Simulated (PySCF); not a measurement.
Isomers C₄H₉NOSi₂:

A. SMILES N#C[C@H]1CC[SiH2]O[SiH2]1
B. `N#C[C@H]1CO[SiH2]C[SiH2]1`
C. `InChI=1S/C4H9NOSi2/c1-3-8(5,4-2)7-6/h1,4,6H,2,5,7H2/t8-/m1/s1`

Spectrum 1. $^{1}$H NMR (400 MHz, computed): δ 6.50 (m, 1H), 6.42 (m, 1H), 6.42 (m, 1H), 5.52 (m, 1H), 5.51 (m, 1H), 2.05 (s, 1H), 0.35 (br s, 1H), 0.31 (br s, 2H). $^{13}$C{$^{1}$H} NMR (computed): δ 145.4 (CH), 141.4 (CH2), 100.9 (CH), 94.9 (C).

Spectrum 2. $^{1}$H NMR (400 MHz, computed): δ 5.28 (m, 1H), 5.22 (m, 1H), 5.21 (m, 1H), 5.18 (m, 1H), 2.55 (m, 1H), 1.92 (m, 1H), 1.83 (m, 1H), 1.80 (m, 1H), 0.58 (m, 1H). $^{13}$C{$^{1}$H} NMR (computed): δ 126.0 (C), 24.4 (CH2), 15.0 (CH), 11.0 (CH2).

Spectrum 3. $^{1}$H NMR (400 MHz, computed): δ 5.15 (m, 1H), 5.00 (m, 1H), 4.74 (m, 1H), 4.66 (m, 1H), 4.51 (m, 1H), 3.95 (m, 1H), 1.97 (m, 1H), 0.30 (m, 1H), -0.34 (m, 1H). $^{13}$C{$^{1}$H} NMR (computed): δ 122.6 (C), 67.0 (CH2), 13.8 (CH), -7.0 (CH2).

- coordinates at the GFN2-xTB level
- shielding tensors at PBE0/pcSseg-1 (GIAO)
- code: PySCF
- relativity neglected, one computed conformer, no solvent, one averaged value for each set of equivalent atoms

References, each an isolated molecule treated in the same way: $^{1}$H (σ = 31.72 ppm), $^{13}$C (σ = 186.93 ppm) against TMS. Where no couplings were computed, multiplicities follow the n + 1 count of equivalent neighbours, and m marks all less simple cases (inequivalent or close neighbours, rings, F or P nearby). Shifts are as computed. Against solution values, carbons near 30 ppm lie about +3 ppm off and those near 130 ppm about +5 ppm. Of 1211 compounds with measured shifts, 218 miss one by over three times the rms of a fit or turn the order of signals round; such compounds aren't used in these exercises. OH and NH positions are gas-phase values without hydrogen bonding to other molecules.

**Question.** Which spectrum belongs to which compound?

**Answer.** 1–C, 2–A, 3–B.

- Spectrum 1 (C): 4 $^{13}$C signals; δC 145.4 is an alkene CH; δC 141.4 is a terminal =CH2 carbon.
- Spectrum 2 (A): 4 $^{13}$C signals; δC 126.0 is a nitrile carbon; δC 24.4 is an sp3 CH2 in a ring.
- Spectrum 3 (B): 4 $^{13}$C signals; δC 122.6 is a nitrile carbon; δC 67.0 is an sp3 CH2 bonded to O.

Time and hardware: 3 timed runs behind this (PBE0/pcSseg-1 NMR shielding; inputs of 17 atoms) needed 64 s to 1.9 min of wall time each, on one thread of Intel Xeon at 2.5 GHz or Intel Xeon at 2.7 GHz. The hosts were shared with other jobs, which can slow a run.
